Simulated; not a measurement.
The gradient vanishes at this geometry of CH6, reached from a start meant as CH6, here in pieces CH3 + H3 (point group C2v).

```xyz
7

C      0.0000    -0.6773     0.0000
H      0.0000    -0.2193     0.9758
H      0.0000    -0.2193    -0.9758
H      0.8129     0.8905     0.0000
H      0.0000     1.4474     0.0000
H     -0.8129     0.8905     0.0000
H      0.0000    -1.7780     0.0000
```
Charge 0, spin multiplicity 1.

### Question
A frequency calculation with PBE/def2-TZVP, restricted follows. What does it show?

### Answer
First-order saddle, 1726i cm⁻¹. Vibrational wavenumbers (cm⁻¹): 1726i, 673, 687, 844, 1100, 1165, 1210, 1254, 1395, 1443, 1499, 2115 (the lowest ones). The lowest imaginary mode moves mainly H4, H6, H3, H2, H5. Stepping along it and relaxing lowers the energy by 106.5 kcal/mol: it ends as a complex of CH4 + H2 (closest contact H4···H6 3.0 Å), SMILES C.[H][H], and the point group is then C3v (minimum of the loosely bound pieces). At the end point: Distances between the pieces and their soft modes are only loosely converged.
